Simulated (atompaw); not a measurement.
## Pseudopotential generation for Am: PAW (atompaw), PBE, scalar-relativistic.

```
Element                 : Am (Z = 95)
Generator               : atompaw 4.2.0.5
Type                    : PAW
Functional              : PBE
Relativity              : scalar-relativistic
Frozen core             : [Xe] 4f14 5d10
Valence charge          : 17
Reference configuration : 5f6 6s2 6p6 6d1 7s2 7p0
Partial waves           : 6s (bound): rc 1.65 bohr; 7s (bound): rc 3.00 bohr; 6p (bound): rc 1.95 bohr; 7p (bound, empty): rc 3.00 bohr; 6d (bound): rc 2.95 bohr; 6d channel at 5.1 Ry: rc 3.00 bohr; 5f (bound): rc 0.35 bohr; 5f channel at 0.05 Ry: rc 3.00 bohr
Local potential         : troulliermartins scheme with l = 4 at 0.5 Ry, radius 2.55 bohr
Core correction         : smooth core density matched at 2.25 bohr
Augmentation charge     : sinc compensation charge, radius 2.20 bohr; PAW radius 3.00 bohr; waves and projectors: custom polynom vanderbiltortho
```

Task: Is a potential produced?

Result: No. atompaw 4.2.0.5 stopped with "atompaw: The overlap operator has at least one negative eigenvalue!": the overlap operator built from these waves and projectors is not positive definite. The 5f radius of 0.35 bohr lies inside the outermost node of the all-electron wave at 0.41 bohr.

Cost: the atompaw run behind this lasted 12 s of wall time on one thread (processor not recorded).
